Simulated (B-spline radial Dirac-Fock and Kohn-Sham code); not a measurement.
## Subshell cross sections of Bh, photon energy 6000 eV

System: atomic bohrium, configuration [Rn] 5f14 6d5 7s2 (predicted ground configuration).

Method: Dirac-Hartree-Slater photoionisation with all multipoles and Dirac-Fock thresholds. Computed with a radial finite-basis atomic code. The asymmetry parameter β is from the dipole term alone. Kinetic energies are from the vacuum level. Open shells are spread statistically over j, without multiplet splitting.

```
  subshell  electrons  binding (eV)  kinetic (eV)  σ (kb)     β
M4 (3d3/2)          4        5799.3         200.7    98.0  0.32
M5 (3d5/2)          6        5442.5         557.5     130  0.70
   N1 (4s)          2        2543.5        3456.5    4.47  1.35
N2 (4p1/2)          2        2313.5        3686.5    5.42  1.55
N3 (4p3/2)          4        1751.5        4248.5    16.5  1.47
N4 (4d3/2)          4        1395.7        4604.3    18.3  1.31
N5 (4d5/2)          6        1300.6        4699.4    24.3  1.38
N6 (4f5/2)          6         831.5        5168.5    9.82  1.07
N7 (4f7/2)          8         804.8        5195.2    11.9  1.03
   O1 (5s)          2         637.7        5362.3    1.49  1.44
O2 (5p1/2)          2         537.2        5462.8    1.75  1.68
O3 (5p3/2)          4         385.4        5614.6    4.62  1.58
O4 (5d3/2)          4         237.9        5762.1    4.21  1.40
O5 (5d5/2)          6         215.5        5784.5    5.49  1.43
O6 (5f5/2)          6         43.69        5956.3    1.58  1.08
O7 (5f7/2)          8         39.69        5960.3    1.87  1.03
   P1 (6s)          2         108.1        5891.9   0.348  1.47
P2 (6p1/2)          2         72.89        5927.1   0.358  1.69
P3 (6p3/2)          4         44.34        5955.7   0.790  1.59
P4 (6d3/2)          2          8.02        5992.0   0.187  1.42
P5 (6d5/2)          3          6.61        5993.4   0.219  1.43
   Q1 (7s)          2          8.71        5991.3  0.0419  1.47
```

Branching ratios of the spin-orbit partners (statistical value in brackets): 3d 1.33 (1.50), 4p 3.05 (2.00), 4d 1.33 (1.50), 4f 1.21 (1.33), 5p 2.64 (2.00), 5d 1.30 (1.50), 5f 1.19 (1.33), 6p 2.21 (2.00), 6d 1.17 (1.50).
